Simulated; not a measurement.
Results of a calculation; reference values are marked as such.
Correlation energies from several functionals, in hartree. Species: Lr2+ [Rn] 5f14 7s1; In2+ [Kr] 4d10 5s1; B3+ [He]; Rn [Rn]; S4+ [Ne] 3s2. Level of theory: non-relativistic Kohn-Sham, exchange-only B88, spin-polarised, spherical densities, point nucleus (a radial shooting solver on a logarithmic mesh with Libxc functionals). Every spin shell is full or empty, so the densities are truly spherical. Functionals are evaluated on that one density, not self-consistently.

functional     Lr2+     In2+        B3+       Rn       S4+
PW92        -11.005  -4.5648   -0.16256  -8.9890   -1.0298
VWN5        -11.048  -4.5851   -0.16343  -9.0245   -1.0348
Wigner      -5.4787  -2.5101   -0.10593  -4.6449  -0.63344
Chachiyo    -10.896  -4.5049   -0.15942  -8.8924   -1.0128
PBEsol      -7.3751  -2.8715  -0.059419  -5.9495  -0.53264
P86         -7.4146  -2.8724  -0.052702  -5.9799  -0.51878
PW91        -7.0902  -2.7447  -0.055220  -5.7032  -0.50096
AM05        -10.429  -4.2536   -0.14167  -8.4785  -0.92810
TPSS        -6.6237  -2.5393  -0.047368  -5.3181  -0.45255
revTPSS     -6.6686  -2.5680  -0.049740  -5.3638  -0.46391
r2SCAN      -6.7005  -2.5436  -0.042305  -5.3641  -0.45926
B95         -8.3080  -3.0976  -0.060228  -6.6035  -0.55414
Tao-Mo      -6.5117  -2.4528  -0.032185  -5.2011  -0.40848

Cost: 5 timed runs behind this needed 0.07 to 0.39 s of wall time each (median 0.24 s), on one thread (processor not recorded).
